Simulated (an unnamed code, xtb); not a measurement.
GFN2-xTB against B3LYP (VWN5)-D3(BJ) for Al2(mu-F)2H4, multiplicity 1. Each level is taken at its own relaxed geometries (xtb for GFN2-xTB; the unnamed code for the rest; where no basis is named, def2-TZVP; correlated levels with the program's default frozen cores; DFT functionals carry a dispersion term only where D3 is named).

The structure compared is the lowest at B3LYP (VWN5)-D3(BJ) among those that both levels reach and that pass the checks made (modes over 15 cm⁻¹, clear bonding, no singlet with degenerate open orbitals and, where defined, T1 under 0.022 for singlets or 0.03 for open shells and <S²> within 0.1 of the pure value). Its geometry at B3LYP (VWN5)-D3(BJ):

```xyz
8

Al     1.4025     0.1072    -0.0200
Al    -1.4025    -0.1072     0.0200
F     -0.0911     1.1752    -0.0924
H      2.0997     0.2707     1.3731
H      2.0770     0.0485    -1.4325
F      0.0911    -1.1752     0.0921
H     -2.0765    -0.0487     1.4327
H     -2.1001    -0.2705    -1.3729
```
Charge 0, spin multiplicity 1.

At GFN2-xTB another end (bonds 1 Al–Al, 3 Al–F, 5 Al–H; C1) lies 0.3 kcal/mol lower (xTB's electronic state there is unchecked); it is left out because it fails a check (borderline bonding).

```csv
quantity,GFN2-xTB,B3LYP (VWN5)-D3(BJ),MP2,GFN2-xTB − B3LYP (VWN5)-D3(BJ)
mean Al–H bond (Å),1.528,1.566,1.565,-0.038
mean F–Al bond (Å),1.827,1.838,1.835,-0.011
highest mode (cm⁻¹),1886,2000,2046,-115
harmonic zero-point energy (kcal/mol),19.39,21.84,22.33,-2.45
```

The ab initio and DFT runs are restricted. MP2 started from a stationary point reached with B3LYP (VWN5)-D3(BJ)/def2-TZVP. Only some starts were tried; other isomers or loose complexes may lie lower. Modes are matched by rank, not by symmetry. 

B3LYP (VWN5)-D3(BJ) is itself an approximate functional, so these are differences between two approximations. Differences are taken before rounding.
Bonds are judged by distance (1.2 times the sum of covalent radii, 1.32 for bridging hydrogen, 1.5 where pieces are held stiffly; atoms across a flat four-ring of two O, N, S or halogen bridges, and doubly bridged s-block atoms, are not joined).
